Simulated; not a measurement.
Reaction (ligand exchange at the Si–N bond): `N[SiH2][SiH3]` + `O=CO` → `O=CO[SiH2][SiH3]` + NH₃

Computed with an electronic-structure code on PBE0-D4/def2-TZVP structures; ΔE is electronic, products minus reactants. CCSD(T)/CBS is the MP2 limit (def2-TZVPP, def2-QZVPP) plus CCSD(T) − MP2 in def2-TZVPP, frozen cores. This one scheme is used for every species. Functionals use def2-TZVPP. Each species was taken in one conformer, which may not be the lowest.

```
         level  ΔE (kJ/mol)
      PBE-QIDH        -35.3
          PBE0        -30.3
 HF/def2-TZVPP        -36.4
MP2/def2-TZVPP        -40.0
```

Task: What does CCSD(T)/CBS give? (Estimate.)

Result: The calculation gave: -41.4 kJ/mol. The listed levels differ from it by 6.1, 11.1, 5.0, 1.4 kJ/mol.

Largest T1 diagnostic among the species: 0.016.

The D4 term adds −5.8 kJ/mol with B3LYP and −3.2 kJ/mol with PBE0; it sums over pairs of atoms, weighted by their polarisabilities, and B3LYP, whose exchange is more repulsive, gets the larger term. In def2-TZVPP, CCSD(T) changes the Hartree–Fock value by −3.8 kJ/mol (the triples alone add −1.5 kJ/mol) and MP2 changes it by −3.5 kJ/mol.

B3LYP here is the variant with VWN-RPA as its local correlation; programs differ in this.

CCSD(T)/CBS has its own doubt, a few kJ/mol and more with outer-core shells, so smaller differences from it don't rank the levels.

Wall times of runs on species here (4 to 11 atoms): PBE0-D4/def2-TZVPP single point (4 runs), 0.46 to 7.5 s each; PBE0-D4/def2-TZVP vibrational analysis (3 runs), 7.5 s to 2.7 min each. They ran on 2 to 4 threads of various AMD EPYC and Arm Neoverse processors (where recorded). Some hosts were shared, and the program was a development build.
